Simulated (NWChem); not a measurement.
```csv
,SMILES,formula,geometry optimised at
A,C1OCO1,C2H4O2,PBE0/def2-SVP
B,F[SiH](F)S,SiH2SF2,B3LYP/6-31G* (spherical d)
C,N[SiH2]N,SiN2H6,PBE0/def2-SVP
D,O[SiH](O)F,SiH3O2F,PBE-D3(BJ)/def2-SVP
```

### Question
Rank by solvation free energy in water, lowest first, as NWChem gives it at PBE0/def2-SVP with SMD on gas-phase geometries. Flexible species stand in one conformer each, which need not be the lowest.

### Answer
D (-8.1 kcal/mol), A (-4.2 kcal/mol), C (-1.8 kcal/mol), B (-1.2 kcal/mol)
